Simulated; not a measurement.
Program: an electronic-structure code. Geometries: PBE0-D4/def2-TZVP. ΔE: electronic, gas phase. CCSD(T)/CBS is the MP2 limit (def2-TZVPP, def2-QZVPP) plus CCSD(T) − MP2 in def2-TZVPP, frozen cores. DFT in def2-TZVPP. Scalar relativity is left out up to krypton. Each species was taken in one conformer, which may not be the lowest.

Reaction (redistribution): `C[CH](C)[Zn][F]` + `C[S][Zn][Cl]` → `C[S][Zn][CH](C)C` + `[F][Zn][Cl]`

| species | r2SCANh energy (Eh) |
| --- | --- |
| `C[CH](C)[Zn][F]` | -1997.73482 |
| `C[S][Zn][Cl]` | -2677.71252 |
| `C[S][Zn][CH](C)C` | -2335.96076 |
| `[F][Zn][Cl]` | -2339.47648 |

Q: Work out ΔE.

A: ΔE = (-2335.96076) + (-2339.47648) − (-1997.73482) − (-2677.71252) = 0.01010 Eh = +6.3 kcal/mol. CCSD(T)/CBS gives +5.1 kcal/mol.

Largest T1 diagnostic among the species: 0.016.

Leaving LDA and LC-ωPBE aside and taking each functional with its dispersion term where it has one, the values, not all of them listed here, spread over 1.5 kcal/mol, from PBE-QIDH to BLYP-D4. At CCSD(T), def2-SVP lies −0.9 kcal/mol from the extrapolated value and def2-TZVPP −0.1 kcal/mol. From BLYP to BHLYP (50 % exact exchange), in def2-TZVPP and without D4, ΔE moves by −1.1 kcal/mol.

Wall-clock times of runs on species here: PBE0-D4/def2-TZVP vibrational analysis (4 runs), 14 s to 2.6 min each. They ran on 2 to 8 threads of Arm Neoverse V1 or Intel Xeon 6975P-C (where recorded), plus one NVIDIA H100 GPU for one of the runs. Some shared hosts and GPUs; development build.
